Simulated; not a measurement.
Born–Oppenheimer molecular dynamics of a periodic cell of 19 atoms, Th₁₈B (surface Th(110), adsorbate B). It starts from a partly relaxed structure (largest force component 0.07 eV/Å).

These are results of an electronic-structure code, DFT PBE, scalar-relativistic, plane waves, PAW, not measurements. Settings: cutoff 150 eV, k mesh 1x3x1, fermi-dirac smearing 0.05 eV, no spin polarisation.

| Property | Result |
| --- | --- |
| ensemble | NVT, Nosé–Hoover chain |
| time step | 1.5 fs |
| steps asked | 200 |
| set temperature | 1200 K |
| thermostat | time constant 200 fs, chain length 5 |
| atoms held | 1 to 6 |
| seed | 257243 |

Frames 7.5 fs apart, positions in Å.

Velocities at 135 fs (Å/ps):

```
Th 0.00 0.00 0.00
Th 0.00 0.00 0.00
Th 0.00 0.00 0.00
Th 0.00 0.00 0.00
Th 0.00 0.00 0.00
Th 0.00 0.00 0.00
Th 1.88 1.16 1.91
Th -0.84 1.21 0.53
Th 1.14 2.01 0.73
Th 0.03 -1.29 2.23
Th -0.27 -0.38 2.73
Th -0.53 -1.05 2.03
Th 1.21 0.41 1.10
Th 2.07 -0.10 2.38
Th -1.35 0.12 2.41
Th 0.49 1.92 2.19
Th 2.19 0.12 1.36
Th 0.14 -0.13 0.69
B -6.03 3.02 2.25
```

```xyz
19
Lattice="15.2400 0.0000 0.0000 0.0000 7.1842 0.0000 0.0000 0.0000 14.5921" Properties=species:S:1:pos:R:3 time_fs=135 energy_less_start_eV=1.221 T=540
Th 0.000 0.000 1.000
Th 5.080 0.000 1.000
Th 10.160 0.000 1.000
Th 0.000 3.592 1.000
Th 5.080 3.592 1.000
Th 10.160 3.592 1.000
Th 2.638 1.574 2.834
Th 7.547 1.959 2.420
Th 12.701 1.865 1.940
Th 2.635 5.381 3.016
Th 7.895 5.725 2.797
Th 12.846 5.446 2.531
Th -0.142 0.223 4.540
Th 5.386 -0.093 4.983
Th 10.616 0.082 4.486
Th -0.685 3.575 4.781
Th 5.267 3.608 4.416
Th 10.701 3.571 4.582
B 12.643 1.685 4.810
19
Lattice="15.2400 0.0000 0.0000 0.0000 7.1842 0.0000 0.0000 0.0000 14.5921" Properties=species:S:1:pos:R:3 time_fs=142.5 energy_less_start_eV=1.211 T=557
Th 0.000 0.000 1.000
Th 5.080 0.000 1.000
Th 10.160 0.000 1.000
Th 0.000 3.592 1.000
Th 5.080 3.592 1.000
Th 10.160 3.592 1.000
Th 2.652 1.584 2.849
Th 7.542 1.968 2.425
Th 12.710 1.880 1.947
Th 2.636 5.371 3.033
Th 7.891 5.721 2.819
Th 12.841 5.438 2.547
Th -0.134 0.226 4.548
Th 5.401 -0.093 5.000
Th 10.606 0.084 4.504
Th -0.681 3.589 4.797
Th 5.283 3.609 4.427
Th 10.702 3.570 4.587
B 12.616 1.718 4.816
19
Lattice="15.2400 0.0000 0.0000 0.0000 7.1842 0.0000 0.0000 0.0000 14.5921" Properties=species:S:1:pos:R:3 time_fs=150 energy_less_start_eV=1.158 T=601
Th 0.000 0.000 1.000
Th 5.080 0.000 1.000
Th 10.160 0.000 1.000
Th 0.000 3.592 1.000
Th 5.080 3.592 1.000
Th 10.160 3.592 1.000
Th 2.666 1.596 2.865
Th 7.537 1.976 2.434
Th 12.719 1.894 1.958
Th 2.636 5.361 3.049
Th 7.886 5.715 2.841
Th 12.835 5.431 2.563
Th -0.129 0.230 4.556
Th 5.416 -0.093 5.014
Th 10.595 0.086 4.524
Th -0.676 3.603 4.813
Th 5.301 3.610 4.438
Th 10.703 3.567 4.592
B 12.629 1.767 4.801
19
Lattice="15.2400 0.0000 0.0000 0.0000 7.1842 0.0000 0.0000 0.0000 14.5921" Properties=species:S:1:pos:R:3 time_fs=157.5 energy_less_start_eV=1.099 T=651
Th 0.000 0.000 1.000
Th 5.080 0.000 1.000
Th 10.160 0.000 1.000
Th 0.000 3.592 1.000
Th 5.080 3.592 1.000
Th 10.160 3.592 1.000
Th 2.680 1.610 2.881
Th 7.534 1.983 2.445
Th 12.727 1.907 1.972
Th 2.635 5.350 3.065
Th 7.878 5.705 2.864
Th 12.828 5.424 2.580
Th -0.126 0.234 4.564
Th 5.431 -0.093 5.026
Th 10.585 0.090 4.544
Th -0.671 3.615 4.828
Th 5.319 3.611 4.451
Th 10.703 3.563 4.597
B 12.676 1.816 4.770
19
Lattice="15.2400 0.0000 0.0000 0.0000 7.1842 0.0000 0.0000 0.0000 14.5921" Properties=species:S:1:pos:R:3 time_fs=165 energy_less_start_eV=1.063 T=689
Th 0.000 0.000 1.000
Th 5.080 0.000 1.000
Th 10.160 0.000 1.000
Th 0.000 3.592 1.000
Th 5.080 3.592 1.000
Th 10.160 3.592 1.000
Th 2.695 1.626 2.899
Th 7.533 1.988 2.459
Th 12.736 1.919 1.989
Th 2.635 5.339 3.080
Th 7.869 5.694 2.888
Th 12.819 5.418 2.598
Th -0.125 0.239 4.571
Th 5.446 -0.091 5.036
Th 10.576 0.095 4.564
Th -0.664 3.627 4.843
Th 5.337 3.613 4.464
Th 10.702 3.558 4.602
B 12.737 1.849 4.731
19
Lattice="15.2400 0.0000 0.0000 0.0000 7.1842 0.0000 0.0000 0.0000 14.5921" Properties=species:S:1:pos:R:3 time_fs=172.5 energy_less_start_eV=1.042 T=720
Th 0.000 0.000 1.000
Th 5.080 0.000 1.000
Th 10.160 0.000 1.000
Th 0.000 3.592 1.000
Th 5.080 3.592 1.000
Th 10.160 3.592 1.000
Th 2.709 1.643 2.918
Th 7.533 1.992 2.476
Th 12.744 1.930 2.009
Th 2.635 5.329 3.095
Th 7.857 5.681 2.913
Th 12.809 5.413 2.615
Th -0.127 0.244 4.577
Th 5.460 -0.090 5.043
Th 10.569 0.102 4.585
Th -0.656 3.639 4.857
Th 5.356 3.615 4.478
Th 10.700 3.553 4.606
B 12.790 1.854 4.692
19
Lattice="15.2400 0.0000 0.0000 0.0000 7.1842 0.0000 0.0000 0.0000 14.5921" Properties=species:S:1:pos:R:3 time_fs=180 energy_less_start_eV=1.004 T=763
Th 0.000 0.000 1.000
Th 5.080 0.000 1.000
Th 10.160 0.000 1.000
Th 0.000 3.592 1.000
Th 5.080 3.592 1.000
Th 10.160 3.592 1.000
Th 2.724 1.662 2.938
Th 7.534 1.995 2.496
Th 12.751 1.938 2.030
Th 2.635 5.319 3.110
Th 7.845 5.665 2.938
Th 12.797 5.410 2.632
Th -0.131 0.250 4.583
Th 5.473 -0.087 5.048
Th 10.562 0.111 4.606
Th -0.646 3.651 4.871
Th 5.375 3.617 4.494
Th 10.698 3.546 4.612
B 12.817 1.827 4.668
19
Lattice="15.2400 0.0000 0.0000 0.0000 7.1842 0.0000 0.0000 0.0000 14.5921" Properties=species:S:1:pos:R:3 time_fs=187.5 energy_less_start_eV=0.943 T=821
Th 0.000 0.000 1.000
Th 5.080 0.000 1.000
Th 10.160 0.000 1.000
Th 0.000 3.592 1.000
Th 5.080 3.592 1.000
Th 10.160 3.592 1.000
Th 2.738 1.682 2.958
Th 7.538 1.996 2.518
Th 12.759 1.945 2.053
Th 2.635 5.309 3.124
Th 7.831 5.648 2.962
Th 12.785 5.409 2.650
Th -0.137 0.257 4.588
Th 5.486 -0.084 5.051
Th 10.557 0.122 4.626
Th -0.634 3.663 4.885
Th 5.394 3.620 4.510
Th 10.695 3.538 4.617
B 12.813 1.776 4.669
19
Lattice="15.2400 0.0000 0.0000 0.0000 7.1842 0.0000 0.0000 0.0000 14.5921" Properties=species:S:1:pos:R:3 time_fs=195 energy_less_start_eV=0.878 T=884
Th 0.000 0.000 1.000
Th 5.080 0.000 1.000
Th 10.160 0.000 1.000
Th 0.000 3.592 1.000
Th 5.080 3.592 1.000
Th 10.160 3.592 1.000
Th 2.753 1.703 2.980
Th 7.542 1.994 2.543
Th 12.765 1.948 2.077
Th 2.635 5.300 3.137
Th 7.816 5.629 2.987
Th 12.772 5.409 2.667
Th -0.144 0.264 4.593
Th 5.498 -0.081 5.051
Th 10.553 0.135 4.646
Th -0.621 3.675 4.898
Th 5.414 3.623 4.528
Th 10.692 3.528 4.622
B 12.785 1.717 4.702
19
Lattice="15.2400 0.0000 0.0000 0.0000 7.1842 0.0000 0.0000 0.0000 14.5921" Properties=species:S:1:pos:R:3 time_fs=202.5 energy_less_start_eV=0.833 T=937
Th 0.000 0.000 1.000
Th 5.080 0.000 1.000
Th 10.160 0.000 1.000
Th 0.000 3.592 1.000
Th 5.080 3.592 1.000
Th 10.160 3.592 1.000
Th 2.767 1.725 3.002
Th 7.549 1.991 2.571
Th 12.771 1.950 2.102
Th 2.635 5.291 3.150
Th 7.801 5.609 3.011
Th 12.758 5.411 2.684
Th -0.154 0.271 4.596
Th 5.510 -0.076 5.050
Th 10.551 0.148 4.665
Th -0.607 3.685 4.910
Th 5.433 3.626 4.548
Th 10.688 3.518 4.627
B 12.746 1.667 4.763
19
Lattice="15.2400 0.0000 0.0000 0.0000 7.1842 0.0000 0.0000 0.0000 14.5921" Properties=species:S:1:pos:R:3 time_fs=210 energy_less_start_eV=0.808 T=978
Th 0.000 0.000 1.000
Th 5.080 0.000 1.000
Th 10.160 0.000 1.000
Th 0.000 3.592 1.000
Th 5.080 3.592 1.000
Th 10.160 3.592 1.000
Th 2.782 1.748 3.024
Th 7.557 1.986 2.600
Th 12.777 1.949 2.129
Th 2.635 5.284 3.162
Th 7.786 5.588 3.034
Th 12.744 5.416 2.701
Th -0.165 0.279 4.599
Th 5.521 -0.071 5.046
Th 10.549 0.162 4.684
Th -0.593 3.694 4.921
Th 5.452 3.629 4.568
Th 10.684 3.507 4.633
B 12.712 1.641 4.844
19
Lattice="15.2400 0.0000 0.0000 0.0000 7.1842 0.0000 0.0000 0.0000 14.5921" Properties=species:S:1:pos:R:3 time_fs=217.5 energy_less_start_eV=0.780 T=1023
Th 0.000 0.000 1.000
Th 5.080 0.000 1.000
Th 10.160 0.000 1.000
Th 0.000 3.592 1.000
Th 5.080 3.592 1.000
Th 10.160 3.592 1.000
Th 2.796 1.771 3.047
Th 7.566 1.978 2.632
Th 12.781 1.945 2.158
Th 2.636 5.278 3.174
Th 7.771 5.566 3.056
Th 12.730 5.422 2.717
Th -0.178 0.287 4.601
Th 5.530 -0.064 5.040
Th 10.547 0.176 4.703
Th -0.579 3.701 4.931
Th 5.470 3.633 4.591
Th 10.679 3.495 4.639
B 12.696 1.650 4.931
```

Of the whole run (300 fs, mean temperature of the second half 1004 K): The conserved energy stayed within 0.017 meV per atom of its start (net change 0.016 meV per atom), so the integration is sound. The mean temperature of the second half is 16 % below the set value. A run of 0.3 ps of so small a system gives no equilibrium averages. The plane-wave cutoff is below what these datasets need, so energies and pressures aren't converged. Limits of this set-up: coarse k mesh, thin slab, slab without dipole correction, odd electron count without spin.

Time of the run: 3.3 min on 4 threads of Intel(R) Xeon(R) 6975P-C (Granite Rapids), on a shared host, peak memory 0.89 GiB.
